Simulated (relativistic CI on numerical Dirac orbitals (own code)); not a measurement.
N to Mc: a trend down a group

Method of calculation: Dirac-Coulomb-Breit CI, KLI orbitals optimised for each configuration, a model potential for QED, unscaled Slater integrals (own radial code, finite nucleus).

Each species is treated in one configuration, given outside its closed core. Radial values are for the open shell of highest l, unscaled and averaged over j; ζ includes the Breit term. Labels give the leading LS character, summed over repeated terms.

| Ion | Configuration | Its lowest level | LS weight (%) | g_J | g√(J(J+1)) | ζ (cm⁻¹) | ⟨r⟩ (bohr) | ⟨r²⟩ (bohr²) |
| --- | --- | --- | --- | --- | --- | --- | --- | --- |
| N | 2p³ | ⁴S°3/2 | 100 | 2.002 | 3.88 | 71.81 | 1.456 | 2.751 |
| P | 3p³ | ⁴S°3/2 | 100 | 2.002 | 3.88 | 253.6 | 2.385 | 6.807 |
| As | 4p³ | ⁴S°3/2 | 100 | 2.000 | 3.87 | 1336 | 2.576 | 7.841 |
| Sb | 5p³ | ⁴S°3/2 | 98 | 1.985 | 3.84 | 3106 | 2.953 | 10.13 |
| Bi | 6p³ | ⁴S°3/2 | 70 | 1.747 | 3.38 | 10360 | 3.074 | 10.98 |
| Mc | 7p³ | J = 3/2 (mixed) | 44 | 1.408 | 2.73 | 31270 | 3.253 | 12.52 |

ζ grows 435-fold down the group, which carries the coupling from LS towards jj.

Time and hardware: 6 timed runs behind this needed 0.09 to 0.33 s of wall time each (median 0.15 s), on one thread (processor not recorded).
